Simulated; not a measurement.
Gas-phase electronic energies from the program, PBE0-D4/def2-TZVP geometries. CCSD(T)/CBS is the MP2 limit (def2-TZVPP, def2-QZVPP) plus CCSD(T) − MP2 in def2-TZVPP, frozen cores. DFT in def2-TZVPP. B3LYP here is the variant with VWN-RPA as its local correlation; programs differ in this. For As outer-core shells are correlated without core-valence functions, which leaves a few kJ/mol of doubt a bond. Scalar relativity is left out up to krypton. Each species was taken in one conformer, which may not be the lowest.

Consider the formal exchange of groups at the As–N bond: `C#CN[AsH][SiH3]` + `C#CCCC` → `CC[AsH][SiH3]` + `C#CCNC#C`.

```json
{"level": "PBE-D4", "ΔE (kJ/mol)": "27.8", "difference from CCSD(T)/CBS": "1.9"}
{"level": "PBE0-D4", "ΔE (kJ/mol)": "27.3", "difference from CCSD(T)/CBS": "1.4"}
{"level": "B3LYP-D4", "ΔE (kJ/mol)": "31.1", "difference from CCSD(T)/CBS": "5.2"}
{"level": "ωB97X-V", "ΔE (kJ/mol)": "29.1", "difference from CCSD(T)/CBS": "3.2"}
{"level": "ωB97M-V", "ΔE (kJ/mol)": "29.3", "difference from CCSD(T)/CBS": "3.4"}
{"level": "B2PLYP", "ΔE (kJ/mol)": "30.3", "difference from CCSD(T)/CBS": "4.4"}
{"level": "CCSD/def2-TZVPP", "ΔE (kJ/mol)": "27.0", "difference from CCSD(T)/CBS": "1.1"}
{"level": "SCS-MP2/def2-QZVPP", "ΔE (kJ/mol)": "27.7", "difference from CCSD(T)/CBS": "1.8"}
{"level": "HF/CBS(def2)", "ΔE (kJ/mol)": "34.2", "difference from CCSD(T)/CBS": "8.3"}
{"level": "CCSD/CBS(def2)", "ΔE (kJ/mol)": "26.8", "difference from CCSD(T)/CBS": "0.9"}
{"level": "CCSD(T)/CBS", "ΔE (kJ/mol)": "25.9", "difference from CCSD(T)/CBS": "0"}
```

Largest T1 diagnostic among the species: 0.013.

In def2-TZVPP, CCSD(T) changes the Hartree–Fock value by −7.2 kJ/mol (the triples alone add −0.9 kJ/mol) and MP2 changes it by −7.6 kJ/mol.

CCSD(T)/CBS has its own doubt, a few kJ/mol and more with outer-core shells, so smaller differences from it don't rank the levels.

Wall-clock times of runs on species here (11 to 13 atoms): PBE-D4/def2-TZVPP single point (4 runs), 2.4 to 3 s each; B3LYP-D4/def2-TZVPP single point (4 runs), 4.4 to 7 s each; B97M-V/def2-TZVPP single point (3 runs), 9 to 11 s each; wB97M-V/def2-TZVPP single point (4 runs), 11 to 17 s each; PBE0-D4/def2-TZVP relaxation (4 runs), 19 to 49 s each; CCSD(T)/def2-TZVPP single point (4 runs), 2.9 to 5.9 min each. They ran on 4 threads of various AMD EPYC and Arm Neoverse processors. The hosts were shared with other jobs. The program was a development build.
